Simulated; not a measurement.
Geometry optimisation, DFT PBE-D3(BJ), scalar-relativistic, plane waves, PAW.

Input:

```yaml
accuracy: low
crystal:
  lattice:
    - [8.004449, 0.0, 0.0]
    - [0.0, 8.004449, 0.0]
    - [0.0, 0.0, 18.51435]
  atoms:
    - { symbol: H, position: [0.4080121, 0.0, 0.0540122] }
    - { symbol: H, position: [0.0919879, 0.0, 0.0540122] }
    - { symbol: H, position: [0.9080121, 0.0, 0.0540122] }
    - { symbol: H, position: [0.5919879, 0.0, 0.0540122] }
    - { symbol: H, position: [0.4080121, 0.5, 0.0540122] }
    - { symbol: H, position: [0.0919879, 0.5, 0.0540122] }
    - { symbol: H, position: [0.9080121, 0.5, 0.0540122] }
    - { symbol: H, position: [0.5919879, 0.5, 0.0540122] }
    - { symbol: Ge, position: [0.25, 0.0, 0.1023179] }
    - { symbol: Ge, position: [0.75, 0.0, 0.1023179] }
    - { symbol: Ge, position: [0.25, 0.5, 0.1023179] }
    - { symbol: Ge, position: [0.75, 0.5, 0.1023179] }
    - { symbol: Ge, position: [0.25, 0.25, 0.1787451] }
    - { symbol: Ge, position: [0.75, 0.25, 0.1787451] }
    - { symbol: Ge, position: [0.25, 0.75, 0.1787451] }
    - { symbol: Ge, position: [0.75, 0.75, 0.1787451] }
    - { symbol: Ge, position: [0.0, 0.25, 0.2551723] }
    - { symbol: Ge, position: [0.5, 0.25, 0.2551723] }
    - { symbol: Ge, position: [0.0, 0.75, 0.2551723] }
    - { symbol: Ge, position: [0.5, 0.75, 0.2551723] }
    - { symbol: Ge, position: [0.0, 0.0, 0.3315995] }
    - { symbol: Ge, position: [0.5, 0.0, 0.3315995] }
    - { symbol: Ge, position: [0.0, 0.5, 0.3315995] }
    - { symbol: Ge, position: [0.5, 0.5, 0.3315995] }
    - { symbol: Ge, position: [0.25, 0.0969069, 0.4058663] }
    - { symbol: Ge, position: [0.75, 0.0969069, 0.4058663] }
    - { symbol: Ge, position: [0.25, 0.4030931, 0.3864219] }
    - { symbol: Ge, position: [0.75, 0.4030931, 0.3864219] }
    - { symbol: B, position: [0.002079, 0.7480754, 0.3891225], spin: 1.0 }
magnetization:
  spin_polarized: true
basis:
  ecutwfc: 420.0
kpoints:
  mp_grid: { grid: [1, 1, 1] }
hamiltonian:
  xc: pbe
  dispersion: d3bj
  pseudopotentials: { kind: paw, paw: { folder: soft_1 } }
scf:
  occupations: { method: fermi_dirac, width: 0.02 }
  lower_state_search: "off"
relax:
  f_tol: 0.08
  max_steps: 25
  adjacent_minimum: "off"
  constraints: [{ sites: [0, 1, 2, 3, 4, 5, 6, 7, 8, 9, 10, 11] }]
```

Run as:

```bash
$ dft run input.yaml --threads 4 --pin off --max-ram 10240MiB --backend cpu --events-out ev --progress --plain --runs-dir out
```

Question: Where does it end, and by what steps?

Answer: It did not converge within its limit. Limits of this set-up: coarse k mesh, thin slab, slab without dipole correction, a typed lattice constant that wasn't relaxed here, low accuracy level. After 24 steps the energy has fallen by 4.005 eV; Ge23 moved furthest, 2.10 Å. Parted: Ge17–Ge21 (2.45 → 3.62 Å), Ge17–Ge23 (2.45 → 3.69 Å), Ge19–Ge21 (2.45 → 3.43 Å), Ge19–Ge23 (2.45 → 3.60 Å). Joined: Ge17–Ge19 (4.00 → 2.68 Å), Ge17–Ge25 (3.65 → 2.83 Å), Ge17–Ge28 (3.38 → 2.65 Å).

| step | energy less start (eV) | largest force component (eV/Å) | accepted |
| --- | --- | --- | --- |
| 0 | 0.0000 | 1.167 | yes |
| 1 | -0.8352 | 0.746 | yes |
| 2 | -1.2752 | 0.755 | yes |
| 3 | -1.4125 | 0.449 | yes |
| 4 | -1.5872 | 0.633 | yes |
| 5 | -1.9272 | 0.687 | yes |
| 6 | -2.1816 | 0.379 | yes |
| 7 | -2.3346 | 0.342 | yes |
| 8 | -2.4492 | 0.380 | yes |
| 9 | -2.6230 | 0.388 | yes |
| 10 | -2.7775 | 0.498 | yes |
| 11 | -2.8249 | 0.531 | yes |
| 12 | -2.8892 | 0.217 | yes |
| 13 | -2.9648 | 0.357 | yes |
| 14 | -3.0925 | 0.475 | yes |
| 15 | -3.1872 | 0.551 | yes |
| 16 | -3.2031 | 0.407 | yes |
| 17 | -3.2753 | 0.185 | yes |
| 18 | -3.3032 | 0.225 | yes |
| 19 | -3.3470 | 0.394 | yes |
| 20 | -3.4410 | 0.559 | yes |
| 21 | -3.5713 | 0.638 | yes |
| 22 | -3.7250 | 0.611 | yes |
| 23 | -3.8742 | 0.522 | yes |
| 24 | -4.0054 | 0.306 | yes |

```xyz
29
Lattice="8.0044 0.0000 0.0000 0.0000 8.0044 0.0000 0.0000 0.0000 18.5144" Properties=species:S:1:pos:R:3
H 3.266 0.000 1.000
H 0.736 0.000 1.000
H 7.268 0.000 1.000
H 4.739 0.000 1.000
H 3.266 4.002 1.000
H 0.736 4.002 1.000
H 7.268 4.002 1.000
H 4.739 4.002 1.000
Ge 2.001 0.000 1.894
Ge 6.003 0.000 1.894
Ge 2.001 4.002 1.894
Ge 6.003 4.002 1.894
Ge 1.946 2.026 3.256
Ge 6.013 2.012 3.226
Ge 2.051 5.978 3.348
Ge 6.080 5.994 3.328
Ge 0.018 2.672 4.944
Ge 4.001 2.047 4.573
Ge 0.075 5.339 4.724
Ge 4.075 6.089 4.743
Ge -0.452 -0.221 7.077
Ge 3.796 0.130 6.047
Ge 0.077 4.406 8.203
Ge 4.299 4.021 6.081
Ge 1.589 1.021 6.621
Ge 5.466 0.701 8.055
Ge 2.011 3.497 6.942
Ge 6.400 2.858 7.037
B 0.006 5.857 6.719
```

The run took 4.6 min on 4 threads of Arm Neoverse V2, with other jobs on the host, peak memory 1.6 GiB.
